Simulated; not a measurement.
**Loss of CH4: Ge(CH3)(OH) → GeO + CH4**

Species: Ge(CH3)(OH), singlet; GeO, singlet; CH4 (methane) `C`, singlet. 

Shapes, held fixed at every level: PBE0-D4/def2-TZVP. Flexible molecules stand in one conformer, not always the lowest. Programs: an electronic-structure code. The zero-point and thermal change to 298 K, harmonic and unscaled (PBE0-D4/def2-TZVP), is -1.4 kJ/mol.

| level | kind | ΔH(298 K) (kJ/mol) | less CCSD(T)/def2-TZVPP | core time (sum over the molecules) |
| --- | --- | --- | --- | --- |
| HF/def2-SVP | Hartree–Fock | +48.6 | +29.8 | – |
| SPW92/def2-TZVPP | LDA | +55.7 | +36.9 | 3.9 s |
| PBE0-D4/def2-TZVPP | global hybrid | +43.7 | +24.9 | 7.9 s |
| wB97M-V/def2-TZVPP | range-separated hybrid | +35.3 | +16.5 | 26 s |
| wB97X-V/def2-TZVPP | range-separated hybrid | +36.0 | +17.2 | 18 s |
| CCSD(T)/def2-SVP | coupled cluster or CI | -9.5 | -28.3 | 14 s |
| CCSD/def2-TZVPP | coupled cluster or CI | +30.7 | +11.9 | – |
| CCSD(T)/def2-TZVPP | coupled cluster or CI | +18.8 | 0.0 | 8.8 s |

The highest level, CCSD(T)/def2-TZVPP, gives ΔH(298 K) = +18.8 kJ/mol; the levels span -9.5 to +55.7. They disagree on the sign: 7 of 8 are positive. The column of differences is taken from that level and isn't an error. No measured value is set beside it here. T1 is large for GeO, so single-reference values are less sure there. Relativity is left out for Ge unless named. Correlated rows may include outer-core shells of Ge, which these sets cover unevenly. Core time is wall time times threads, on shared x86 and Arm servers, and rough.

Run times: 21 timed runs behind this (inputs of 2 to 7 atoms) took 0.2 s to 2.5 min of wall time each (median 1.4 s), on 2 threads of AMD EPYC 7R13 (where recorded), plus one NVIDIA H100 GPU for one of the runs. Some hosts and some GPUs were shared, so the times are rough. The program was a development build.
